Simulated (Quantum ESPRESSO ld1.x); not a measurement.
Fm LXIX, 32 electrons, occupied as [Ar] 3d10 4s2 4p2. Calculated with ld1.x of Quantum ESPRESSO 7.5: Dirac Kohn-Sham, PBEsol, spin-unpolarised, spherical densities, point nucleus; open shells are shared between the two j in proportion to 2j + 1.

Normalised radial functions P(r) = r R(r) (large component), r in bohr:

| r | 3s1/2 | 3p1/2 | 4s1/2 |
|---|---|---|---|
| 0.001849 | 1.0022 | 0.2840 | 0.5906 |
| 0.002629 | 1.1392 | 0.3897 | 0.6703 |
| 0.003738 | 1.2233 | 0.5403 | 0.7178 |
| 0.005358 | 1.1911 | 0.7569 | 0.6950 |
| 0.007619 | 0.9601 | 1.0416 | 0.5529 |
| 0.01083 | 0.4501 | 1.3881 | 0.2443 |
| 0.01553 | -0.3739 | 1.7353 | -0.2477 |
| 0.02208 | -1.2965 | 1.8887 | -0.7831 |
| 0.03139 | -1.8532 | 1.5553 | -1.0621 |
| 0.045 | -1.3474 | 0.4114 | -0.6482 |
| 0.06398 | 0.4418 | -1.3637 | 0.5087 |
| 0.09098 | 2.5101 | -2.8698 | 1.4849 |
| 0.1304 | 3.0818 | -2.9260 | 0.7438 |
| 0.1854 | 1.8351 | -1.6338 | -1.4414 |
| 0.2636 | 0.5059 | -0.4458 | -2.3770 |
| 0.3779 | 0.0480 | -0.0435 | -1.1804 |
| 0.5373 | 0.0012 | -0.0011 | -0.1911 |
| 0.764 | 0.0000 | 0.0000 | -0.0073 |

3s1/2: eigenvalue -11333.5 eV, 2 radial nodes at r = 0.0134, 0.0595 bohr, <r> = 0.127 bohr, 90 % of the charge inside 0.188 bohr. 3p1/2: eigenvalue -10939.5 eV, 1 radial node at r = 0.0492 bohr, <r> = 0.119 bohr, 90 % of the charge inside 0.180 bohr. 4s1/2: eigenvalue -5575.6 eV, 3 radial nodes at r = 0.0131, 0.0557, 0.148 bohr, <r> = 0.252 bohr, 90 % of the charge inside 0.358 bohr.

Run time: the run behind this took 0.6 s on one thread (processor not recorded).
